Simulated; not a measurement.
Gas-phase electronic energies from the program, PBE0-D4/def2-TZVP geometries. CCSD(T)/CBS adds triple-zeta CCSD(T) − MP2 to the extrapolated MP2 energy (def2 sets, frozen cores). Functionals use def2-TZVPP. For Ga outer-core shells are correlated without core-valence functions, which leaves a few kJ/mol of doubt a bond. Scalar relativity is left out up to krypton. Each species was taken in one conformer, which may not be the lowest.

Consider the cleavage of the Si–Ga bond: `[CH3][Ga]([SiH3])[SH]` + `C[SiH](N)O` → `C[SiH](N)O[SiH3]` + `[CH3][GaH][SH]`.

```csv
species,PBE0-D4 energy (Eh)
`[CH3][Ga]([SiH3])[SH]`,-2654.37681
`C[SiH](N)O`,-461.65590
`C[SiH](N)O[SiH3]`,-752.27470
`[CH3][GaH][SH]`,-2363.78479
```

(1) Work out ΔE.

Largest T1 diagnostic among the species: 0.013.

## Answers

(1) ΔE = (-752.27470) + (-2363.78479) − (-2654.37681) − (-461.65590) = -0.02678 Eh = -0.73 eV. CCSD(T)/CBS gives -0.87 eV.

In def2-TZVPP, CCSD(T) changes the Hartree–Fock value by +0.30 eV (the triples alone add +0.04 eV) and MP2 changes it by +0.24 eV. From PBE to PBE0 (25 % exact exchange), in def2-TZVPP and without D4, ΔE moves by −0.09 eV.

Wall-clock times of runs on species here: PBE0-D4/def2-TZVP vibrational analysis (2 runs), 2 to 2.5 min each. They ran on 2 threads (processor not recorded). Development build of the program.
